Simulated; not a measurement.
A made-up structure of CH2S2Si, singlet:

S1  (-0.109, 0.626, -0.735)
C2  (-0.872, 2.006, -0.402)
Si3  (0.142, -0.630, 0.619)
S4  (1.038, -2.339, 0.403)
H5  (0.354, 0.364, -1.987)
H6  (-0.461, -0.077, 1.855)
(Å)

It is relaxed with PBE-D4/def2-SVP and then PBE0-D4/def2-TZVP. Atoms count as bonded within 1.22 times the sum of their covalent radii (H–H: 0.88 Å). The end point is not checked to be a true minimum.

(1) Does its bonding change? (Judge from chemistry; the calculation decides.)

## Answers

(1) By the calculation: Yes. Formed: C2–Si3; broken: S1–Si3.

Where it ends: The first stage lowers the energy by 1.64 eV in 25 steps. It ends as CH₂S₂Si ([S][SiH][C][SH]):
```
6
angstrom
S -0.7294 0.3589 -1.8530
C -0.0899 0.3747 -0.4081
Si 0.2517 -0.5479 1.0561
S 1.8236 -1.6798 1.2767
H -0.4034 1.5869 -2.3813
H -0.7613 -0.1445 2.0628
```

Labels in which every atom is bracketed show which atoms are joined, not bond orders.

For scale, one of the runs: PBE0-D4/def2-TZVP relaxation, 154 basis functions, launched by `dft run in.yaml --threads 2 --pin off --events-out ev --progress --plain --max-ram 4352MiB`. Hardware: 2 CPU threads of an Arm Neoverse N1, shared host. Wall time about 3.2 min.
